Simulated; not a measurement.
Coupled-cluster diagnostics for (H2In-mu-F)2 (In2H4F2).

Geometry of the singlet (B3LYP-D4/def2-SVP):

```xyz
8

In    0.3304    1.0791    1.2725
H     1.8780    1.7744    1.0420
H    -1.0051    1.0920    2.3443
F     0.5548   -0.9866    0.6918
In   -0.3310   -1.0792   -1.2723
H    -1.8808   -1.7639   -1.0245
H     0.9947   -1.1056   -2.3557
F    -0.5410    0.9898   -0.6982
```

In the def2 sets In takes a core potential; there is no spin–orbit coupling. Correlated methods freeze 10 core orbitals; core or outer-core shells of In are correlated, in sets that lack core-valence functions.

**Question.** Estimate the CCSD(T) correlation energy, the shares of MP2 and (T), T1 and the reference's ⟨S²⟩ for: charge 0, singlet, own geometry in def2-TZVP; and the rough time on 2 threads of Arm Neoverse V1 on a shared host.

**Answer.** 
```tsv
state	basis	correlation (eV)	MP2 share (%)	(T) share (%)	T1	⟨S²⟩ (pure)	wall time
charge 0, singlet, own geometry	def2-TZVP	-30.598	96.4	2.7	0.016	0.00 (0.00)	3.4 min
```
Customary marks for T1 are 0.02 (closed shells), 0.045 (open shells) and about 0.05 (3d metals). T1 stays under 0.02 throughout.
